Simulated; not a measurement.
`C[Te][AlH][SiH3]` + `[CH3][ZnH]` → `[CH3][Zn][Te]C` + `[AlH2][SiH3]`  (formal exchange of groups at a Te–Al bond)

Program: an electronic-structure code. Geometries: PBE0-D4/def2-TZVP. ΔE: electronic, gas phase. CCSD(T)/CBS is the MP2 limit (def2-TZVPP, def2-QZVPP) plus CCSD(T) − MP2 in def2-TZVPP, frozen cores. This one scheme is used for every species. DFT in def2-TZVPP. B3LYP here is the variant with VWN-RPA as its local correlation; programs differ in this. def2 core potentials past Kr. For Te outer-core shells are correlated without core-valence functions, which leaves a few kJ/mol of doubt a bond. Scalar relativity is left out up to krypton. Each species was taken in one conformer, which may not be the lowest.

`C[Te][AlH][SiH3]`:

```xyz
11

C    -1.262   -1.835    0.186
Te   -0.679   -1.452   -1.852
Al    0.669    0.635   -1.495
Si    0.954    1.606    0.739
H    -0.787   -2.758    0.508
H    -0.950   -1.009    0.819
H    -2.344   -1.938    0.208
H     1.310    1.258   -2.806
H     0.141    0.922    1.784
H     2.381    1.526    1.164
H     0.568    3.046    0.745
```

`[CH3][ZnH]`:

```xyz
6

C    -0.286    0.020   -0.648
Zn    0.498   -0.036    1.128
H    -0.078   -0.901   -1.198
H    -1.371    0.142   -0.595
H     0.117    0.855   -1.228
H     1.121   -0.080    2.540
```

`[CH3][Zn][Te]C`:

```xyz
10

C    -2.522   -0.598    0.140
Zn   -0.701   -0.590   -0.545
Te    1.626   -0.583   -1.428
C     2.445    0.735    0.079
H    -2.580   -1.155    1.078
H    -2.870    0.421    0.319
H    -3.195   -1.069   -0.581
H     3.499    0.849   -0.166
H     1.953    1.702    0.040
H     2.345    0.287    1.064
```

`[AlH2][SiH3]`:

Z-matrix (Å, degrees):
```
Si
Al 1 2.457
H 1 1.490 2 113.4
H 1 1.492 2 110.7 3 -121.0
H 1 1.492 2 110.6 3 120.9
H 2 1.589 1 121.5 3 0.3
H 2 1.589 1 119.5 3 -179.7
```

CCSD(T)/CBS gives +0.12 eV.

**Question.** Another level gave +0.20 eV. Which?
A. HF/def2-TZVPP
B. r2SCAN/def2-TZVPP
C. ωB97M-V/def2-TZVPP
D. B3LYP/def2-TZVPP

**Answer.** B. r2SCAN 0.20, ωB97M-V 0.14, HF/def2-TZVPP -0.07, B3LYP 0.09 eV.

Largest T1 diagnostic among the species: 0.014.

The D4 term adds +0.06 eV with B3LYP and +0.04 eV with PBE0; it sums over pairs of atoms, weighted by their polarisabilities, and B3LYP, whose exchange is more repulsive, gets the larger term. From PBE to PBE0 (25 % exact exchange), in def2-TZVPP and without D4, ΔE moves by −0.04 eV.

CCSD(T)/CBS has its own doubt, a few kJ/mol and more with outer-core shells, so smaller differences from it don't rank the levels.

Wall times of runs on species here (6 to 11 atoms): PBE0-D4/def2-TZVPP single point (4 runs), 1 to 3.2 s each on 2 to 4 threads; CCSD(T)/def2-QZVPP single point, 3.9 s on one NVIDIA H100 GPU, with 2 threads; wB97M-V/def2-TZVPP single point (4 runs), 3.4 to 12 s each on 2 to 4 threads; MP2/def2-QZVPP single point, 19 s on 4 threads; PBE0-D4/def2-TZVP vibrational analysis (3 runs), 20 s to 2.1 min each on 2 to 4 threads; CCSD(T)/def2-TZVPP single point (2 runs), 9 s to 3.1 min each on 2 to 4 threads. They ran on Arm Neoverse V2 or Intel Xeon Platinum 8488C (where recorded). Some hosts and some GPUs were shared, so the times are rough. The program was a development build.
